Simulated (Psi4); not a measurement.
Psi4 was given this input:
```
memory 2 GB

molecule mol {
0 1
  O     1.206726    0.366445    0.006425
  C     0.012482    0.452287    0.003270
  H    -0.488522    1.441926    0.008759
  C    -0.943930   -0.697041   -0.007958
  H    -0.410360   -1.643669   -0.013036
  H    -1.585889   -0.636922    0.869088
  H    -1.580345   -0.624370   -0.888089
}

set basis 6-31g*
set reference rks

energy('wb97m-v')
print_variables()
```

### Question
What does this run give for the total energy, nuclear repulsion energy, dipole moment, number of basis functions?

### Answer

```
Item                             Result
-------------------------  ------------
total energy               -153.7579 Eh
nuclear repulsion energy     70.0715 Eh
dipole moment                    2.63 D
number of basis functions            53
```
